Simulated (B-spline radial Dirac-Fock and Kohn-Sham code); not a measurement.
# Scattering functions of Th⁴⁰⁺

System: thorium as Th⁴⁰⁺ in the configuration 1s2 2s2 2p6 3s2 3p6 3d10 4s2 4p6 4d10 4f4.

Model: relativistic Hartree-Fock (Dirac-Fock) wave functions, averaged over the configuration. Program: a B-spline atomic structure program. f₀ is the Fourier transform of the spherical electron density, S the Waller-Hartree incoherent function, and s = sin θ/λ. The electron scattering factor follows from the Mott-Bethe formula f_e = 0.023934 Å⁻¹·(Z − f₀)/s².

```csv
s (Å⁻¹),f₀,S,f_e (Å)
0,50.000,0.000,–
0.07,49.883,0.089,195.949
0.08,49.848,0.116,150.157
0.1,49.763,0.181,96.304
0.12,49.659,0.260,67.051
0.15,49.468,0.405,43.115
0.18,49.237,0.580,30.112
0.21,48.966,0.784,22.270
0.26,48.428,1.187,14.719
0.31,47.787,1.662,10.513
0.37,46.893,2.319,7.536
0.45,45.510,3.319,5.258
0.54,43.732,4.578,3.798
0.65,41.316,6.243,2.758
0.78,38.248,8.296,2.036
0.94,34.382,10.818,1.507
1.13,29.990,13.671,1.125
1.36,25.357,16.835,0.836
1.64,21.016,20.286,0.614
1.97,17.582,23.872,0.447
2.37,14.995,27.559,0.320
2.86,12.774,31.131,0.226
3.44,10.453,34.293,0.161
```

f₀ starts at the number of electrons, 50, and has fallen to half at s ≈ 1.38 Å⁻¹. The sum of ⟨r²⟩ over the electrons is 3.234 bohr². For an ion f_e diverges as s goes to zero, because of the net charge.

Values without a named source are computed, but for edge energies of neutral atoms, which are taken from tables.
